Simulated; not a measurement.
Reactions of BH6NSSi (`[SiH3]NBS`).

Calculated with an electronic-structure code (gas phase, PBE0-D4/def2-TZVP geometries, no zero-point term in ΔE). CCSD(T)/CBS adds triple-zeta CCSD(T) − MP2 to the extrapolated MP2 energy (def2 sets, frozen cores). This one scheme is used for every species. DFT in def2-TZVPP. Elements past krypton have def2 core potentials. For Ga, Sn outer-core shells are correlated without core-valence functions, which leaves a few kJ/mol of doubt a bond. Scalar relativity is left out up to krypton. Each species was taken in one conformer, which may not be the lowest.

```csv
reaction,ωB97M-V (kcal/mol),PBE0-D4 (kcal/mol),PBE-D4 (kcal/mol),CCSD/CBS(def2) (kcal/mol),CCSD(T)/CBS(def2) (kcal/mol)
`[SiH3]NBS` + `[OH][AlH][Cl]` → `SB[O][AlH][Cl]` + `N[SiH3]`,-2.0,-1.6,-1.1,-2.3,-1.8
`[SiH3]NBS` + `C[SiH2]BS` → `[SiH3][SiH2]BS` + `CNBS`,25.9,21.2,19.4,25.9,25.4
`[SiH3]NBS` + `[F][GaH][Cl]` → `BN[SiH3]` + `[F][Ga]([SH])[Cl]`,-2.6,-2.2,-1.6,-3.6,-3.5
`[SiH3]NBS` + `[NH2][SnH3]` → `NBS` + `[SiH3][NH][SnH3]`,-3.7,-3.6,-3.1,-3.9,-3.7
`[SiH3]NBS` + `FCBCl` → `SBBCl` + `FCN[SiH3]`,38.2,36.4,35.3,37.6,37.4
`[SiH3]NBS` + `[OH][Al]([OH])[F]` → `[OH][Al]([F])[O][SiH3]` + `NBS`,-15.4,-14.7,-13.7,-15.9,-15.3
`[SiH3]NBS` + `COC(N)O` → `NC(O)O[SiH3]` + `CNBS`,-12.9,-12.6,-12.4,-13.0,-12.8
`[SiH3]NBS` + `FC(F)F` → `FBS` + `FC(F)N[SiH3]`,-4.2,-3.0,-3.5,-4.3,-4.1
`[SiH3]NBS` + `O=C(O)O` → `O=C(O)O[SiH3]` + `NBS`,-9.3,-8.2,-8.1,-9.3,-9.1
`[SiH3]NBS` + `[F][AlH][SH]` → `[F][AlH][S][SiH3]` + `NBS`,-4.3,-6.0,-6.3,-3.7,-4.1
```

Largest T1 diagnostic: 0.016, for `[SiH3][SiH2]BS`.

Wall times of runs on species here (4 to 12 atoms): PBE-D4/def2-TZVPP single point (27 runs), 0.65 to 5 s each; B97M-V/def2-TZVPP single point (23 runs), 1.7 to 19 s each; PBE0-D4/def2-TZVP relaxation (27 runs), 3.8 s to 1.9 min each; PBE0-D4/def2-TZVP vibrational analysis (23 runs), 11 s to 3.2 min each. They ran on 2 to 4 threads of various AMD EPYC, Arm Neoverse and Intel Xeon processors (where recorded). Some hosts were shared, and the program was a development build.
